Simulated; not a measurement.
Two members of one family (Series AuX(NCMe)), computed with an electronic-structure code in the gas phase; def2 core potentials for Au, no spin–orbit coupling. The two geometries come from different levels. Binding counts from free atoms in the multiplicity of their measured ground term, without zero-point energy. Names give formal oxidation states. The structures are stationary points that may keep the symmetry of their start.

First: Au(NCMe)(SH) (singlet, charge 0, PBE-D4/def2-SVP geometry).

Cartesian coordinates in Å:
```
Au -1.908 0.073 -1.174
N -0.210 -0.109 -0.112
C 0.781 -0.212 0.502
C 2.008 -0.348 1.262
H 2.258 -1.421 1.393
H 1.896 0.114 2.264
H 2.846 0.148 0.733
S -3.835 0.197 -2.375
H -3.836 1.558 -2.492
```

```
               level  HOMO (eV)  LUMO (eV)  gap (eV)  binding per atom (eV)
r2SCAN-D4/def2-TZVPD      -4.90      -1.73      3.17                   3.86
    B97M-V/def2-TZVP      -4.86      -1.63      3.23                   3.83
   PBE0-D4/def2-TZVP      -5.69      -0.98      4.70                   3.84
  HSE06-D4/def2-TZVP      -5.30      -1.35      3.94                   3.85
  BHLYP-D4/def2-TZVP      -6.59       0.04      6.62                   3.65
```

Metal–donor distances: 1 × N 2.01 Å, 1 × S 2.27 Å.

Second: Au(NCMe)Me (singlet, charge 0, r2SCAN-D4/def2-SVP geometry).

```tsv
atom	x (Å)	y (Å)	z (Å)
Au1	1.3107	0.5846	0.1191
N2	-0.5576	-0.2660	-0.0745
C3	-1.6137	-0.7364	-0.1709
C4	-2.9300	-1.3252	-0.2921
H5	-2.9082	-2.3745	0.0388
H6	-3.2651	-1.2902	-1.3398
H7	-3.6506	-0.7722	0.3293
C8	3.1376	1.4231	0.3192
H9	3.4782	1.3805	1.3674
H10	3.1197	2.4814	0.0075
H11	3.8791	0.8950	-0.3040
```

Problem. Estimate the same table for the second.

Solution. 
| level | HOMO (eV) | LUMO (eV) | gap (eV) | binding per atom (eV) |
| --- | --- | --- | --- | --- |
| r2SCAN-D4/def2-TZVPD | -5.49 | -1.26 | 4.23 | 3.99 |
| B97M-V/def2-TZVP | -5.22 | -1.19 | 4.02 | 3.96 |
| PBE0-D4/def2-TZVP | -6.22 | -0.51 | 5.71 | 3.99 |
| HSE06-D4/def2-TZVP | -5.83 | -0.89 | 4.94 | 3.99 |
| BHLYP-D4/def2-TZVP | -7.02 | 0.51 | 7.53 | 3.82 |

Metal–donor distances: 1 × N 2.06 Å, 1 × C 2.02 Å.

Timing: 18 timed runs behind this (inputs of 9 to 11 atoms) took 1.6 to 44 s of wall time each (median 4.7 s), on 4 threads of Arm Neoverse V1 or Intel Xeon Platinum 8581C. Of these: BHLYP-D4/def2-TZVP single point (2 runs, 9 to 11 atoms), 1.7 to 2.8 s each; B97M-V/def2-TZVP single point (2 runs, 9 to 11 atoms), 4 to 8.5 s each; PBE-D4/def2-SVP relaxation (9 atoms), 6.5 s; r2SCAN-D4/def2-TZVPD single point (4 runs, 9 to 11 atoms), 2.8 to 44 s each. The times give a sense of scale, and aren't a controlled comparison. The hosts were shared with other jobs. The program was a development build.
